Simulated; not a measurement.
Computed with an electronic-structure code on PBE0-D4/def2-TZVP structures; ΔE is electronic, products minus reactants. CBS: MP2 limit from def2 TZ/QZ plus the TZ coupled-cluster correction, frozen cores. DFT in def2-TZVPP. B3LYP here is the variant with VWN-RPA as its local correlation; programs differ in this. For Ge outer-core shells are correlated without core-valence functions, which leaves a few kJ/mol of doubt a bond. Scalar relativity is left out up to krypton. Each species was taken in one conformer, which may not be the lowest.

Reaction (ligand exchange at the Si–N bond): `C[N]([SiH2]Cl)[GeH2][Cl]` + `C=CCN` → `C=CCN[SiH2]Cl` + `C[NH][GeH2][Cl]`

```
             level  ΔE (kJ/mol)  difference from CCSD(T)/CBS
            PBE-D4        -10.4                         -6.7
         r2SCAN-D4        -10.5                         -6.8
           PBE0-D4         -9.1                         -5.4
          B3LYP-D4         -8.5                         -4.8
           ωB97X-V         -7.9                         -4.2
           ωB97M-V         -7.5                         -3.8
            B2PLYP         -8.9                         -5.2
               PBE        -13.4                         -9.7
            r2SCAN        -11.2                         -7.5
              PBE0        -11.9                         -8.2
             B3LYP        -13.5                         -9.8
     HF/def2-TZVPP        -10.3                         -6.6
    MP2/def2-TZVPP         -2.1                          1.6
SCS-MP2/def2-TZVPP         -2.5                          1.2
   CCSD/def2-TZVPP         -3.7                          0.0
CCSD(T)/def2-TZVPP         -2.6                          1.1
     HF/def2-QZVPP        -10.0                         -6.3
    MP2/def2-QZVPP         -2.6                          1.1
SCS-MP2/def2-QZVPP         -3.2                          0.5
      HF/CBS(def2)         -9.9                         -6.2
     MP2/CBS(def2)         -3.2                          0.5
    CCSD/CBS(def2)         -4.8                         -1.1
       CCSD(T)/CBS         -3.7                            0
```

Largest T1 diagnostic among the species: 0.011.

In def2-TZVPP, CCSD(T) changes the Hartree–Fock value by +7.7 kJ/mol (the triples alone add +1.1 kJ/mol) and MP2 changes it by +8.2 kJ/mol. The D4 term adds +5.0 kJ/mol with B3LYP and +2.8 kJ/mol with PBE0; it sums over pairs of atoms, weighted by their polarisabilities, and B3LYP, whose exchange is more repulsive, gets the larger term.

CCSD(T)/CBS has its own doubt, a few kJ/mol and more with outer-core shells, so smaller differences from it don't rank the levels.

Wall-clock times of runs on species here (10 to 14 atoms): PBE-D4/def2-TZVPP single point (4 runs), 1.9 to 23 s each on 2 to 4 threads, plus one NVIDIA H100 GPU for 2 of the runs; B3LYP-D4/def2-TZVPP single point (4 runs), 3.2 to 16 s each on 2 to 4 threads, plus one NVIDIA H100 GPU for 2 of the runs; MP2/def2-QZVPP single point (4 runs), 5.5 to 20 s each on 2 to 4 threads, plus one NVIDIA H100 GPU for 2 of the runs; PBE0-D4/def2-TZVP vibrational analysis (2 runs), 86 s to 1.8 min each on 2 to 4 threads. They ran on AMD EPYC 7R13 or Intel Xeon at 2.8 GHz (where recorded). Some hosts and some GPUs were shared, so the times are rough. The program was a development build.
